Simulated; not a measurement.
Isolated molecules relaxed with PBE0-D4/def2-TZVP; ΔE leaves out vibrations. CCSD(T)/CBS is the MP2 limit (def2-TZVPP, def2-QZVPP) plus CCSD(T) − MP2 in def2-TZVPP, frozen cores. Functionals use def2-TZVPP. B3LYP here is the variant with VWN-RPA as its local correlation; programs differ in this. Each species was taken in one conformer, which may not be the lowest.

Reaction (redistribution): `FCO[SiH2]BCl` + `FC(F)(F)O[SiH3]` → `FC(F)(F)OBCl` + `FCO[SiH2][SiH3]`

`FCO[SiH2]BCl`:

Z-matrix (Å, degrees):
```
C
O 1 1.367
F 1 1.384 2 110.4
H 1 1.097 2 112.0 3 118.3
H 1 1.092 2 109.0 3 -117.9
Si 2 1.667 1 122.5 3 -56.8
B 6 2.015 2 113.9 1 77.9
H 6 1.486 2 105.0 1 -162.0
H 6 1.492 2 108.6 1 -45.0
Cl 7 1.742 6 117.3 2 -170.8
H 7 1.192 6 126.1 2 10.8
```

`FC(F)(F)O[SiH3]`:

Cartesian coordinates in Å:
```
F -0.780 0.217 1.926
C -1.105 0.360 0.636
F -1.614 -0.817 0.230
F -2.069 1.268 0.559
O -0.064 0.735 -0.099
Si 1.155 -0.256 -0.690
H 0.644 -1.043 -1.834
H 1.631 -1.152 0.389
H 2.204 0.690 -1.116
```

`FC(F)(F)OBCl`:

Cartesian coordinates in Å:
```
F 1.524 -0.810 -0.406
C 0.914 -0.111 0.547
F 1.812 0.638 1.160
F 0.408 -0.972 1.427
O -0.045 0.699 0.035
B -1.107 0.194 -0.658
Cl -2.265 1.334 -1.261
H -1.241 -0.971 -0.844
```

`FCO[SiH2][SiH3]`:

```xyz
12

F    -1.616   -1.264   -1.243
C    -0.996   -0.094   -1.627
O     0.362   -0.204   -1.499
Si    1.145   -0.510   -0.060
Si    0.162    0.642    1.736
H    -1.237    0.079   -2.678
H    -1.407    0.701   -0.990
H     1.162   -1.968    0.229
H     2.538   -0.052   -0.282
H    -1.222    0.164    1.997
H     0.118    2.106    1.470
H     0.990    0.401    2.949
```

Q: Is it downhill or uphill in electronic energy at CCSD(T)/CBS, and by how much? (An estimate is asked.)

A: The calculation gave: Downhill: ΔE = -0.50 eV.

Q: What do these levels give: ωB97M-V, B3LYP, MP2/def2-QZVPP, HF/CBS(def2), MP2/CBS(def2), CCSD/CBS(def2)? (Best estimate.)

A: The calculation gave: ωB97M-V -0.53, B3LYP -0.53, MP2/def2-QZVPP -0.48, HF/CBS(def2) -0.40, MP2/CBS(def2) -0.46, CCSD/CBS(def2) -0.48 eV.

Largest T1 diagnostic among the species: 0.013.

From PBE to PBE0 (25 % exact exchange), in def2-TZVPP and without D4, ΔE moves by +0.03 eV. In def2-TZVPP, CCSD(T) changes the Hartree–Fock value by −0.12 eV (the triples alone add −0.02 eV) and MP2 changes it by −0.09 eV.

Wall times of runs on species here (8 to 12 atoms): PBE0-D4/def2-TZVPP single point (4 runs), 3.1 to 3.9 s each on 2 to 4 threads; B97M-V/def2-TZVPP single point, 8 s on 4 threads; wB97M-V/def2-TZVPP single point (4 runs), 9.5 to 14 s each on 2 to 4 threads; PBE0-D4/def2-TZVP relaxation (4 runs), 21 s to 4.4 min each on 2 to 4 threads, plus one NVIDIA H100 GPU for one of the runs; PBE0-D4/def2-TZVP vibrational analysis, 2.3 min on 4 threads; CCSD(T)/def2-TZVPP single point (4 runs), 13 s to 3.6 min each on 2 to 4 threads, plus one NVIDIA H100 GPU for one of the runs. They ran on various AMD EPYC, Arm Neoverse and Intel Xeon processors. The hosts and some GPUs were shared, so the times are rough. The program was a development build.
